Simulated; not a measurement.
Species: the radon ion Rn+. Configuration: [Hg] 6p3 7s2 (not the ground configuration). All-electron calculation, Dirac Kohn-Sham, RPBE, spin-unpolarised, spherical densities, finite nucleus; open shells fill j = l - 1/2 first; Fermi nuclear charge, rms radius 5.6915 fm. Program: a radial shooting solver on a logarithmic mesh with Libxc functionals.

X-ray form factor f0, the Fourier transform of the density (f0(0) = 85):

| sin(theta)/lambda (1/angstrom) | f0 (electrons) |
|---|---|
| 0.05 | 83.455 |
| 0.1 | 79.993 |
| 0.15 | 76.153 |
| 0.2 | 72.299 |
| 0.25 | 68.415 |
| 0.3 | 64.599 |
| 0.4 | 57.623 |
| 0.5 | 51.672 |
| 0.6 | 46.603 |
| 0.8 | 38.540 |
| 1 | 32.385 |
| 1.25 | 26.323 |
| 1.5 | 21.699 |
| 2 | 16.163 |

Run time: the calculation behind this took 0.18 s of wall time on one thread (processor not recorded).
